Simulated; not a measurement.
Cartesian coordinates in Å:
```
N 0.5080 -1.5192 -0.3581
B -0.2496 -0.7295 0.5292
O -0.8718 -1.3578 1.5857
N -0.3395 0.6993 0.3589
C 0.3636 1.4103 -0.6208
F -0.1955 1.2664 -1.9025
H 0.6077 -2.5061 -0.2040
H 0.7441 -1.2206 -1.2864
H -1.1968 -0.7553 2.2553
H -1.1228 1.1915 0.7554
H 1.3877 1.0392 -0.7006
H 0.3648 2.4819 -0.4121
```

The species carries charge 0 and has multiplicity 1.

Task: List the r2SCAN/def2-TZVPP orbital energies in eV. (An estimate is asked.)

Result: The calculation gave: Occupied: -665.48, -515.68, -385.20, -384.65, -275.67, -180.84, -30.97, -26.63, -23.64, -22.21, -17.31, -14.33, -14.06, -12.81, -12.42, -11.98, -11.56, -10.68, -9.25, -9.09, -8.53, -8.09, -6.92, -6.24. Lowest empty: 0.59, 1.36, 1.72, 2.01, 2.53, 2.80, 3.23, 3.70.
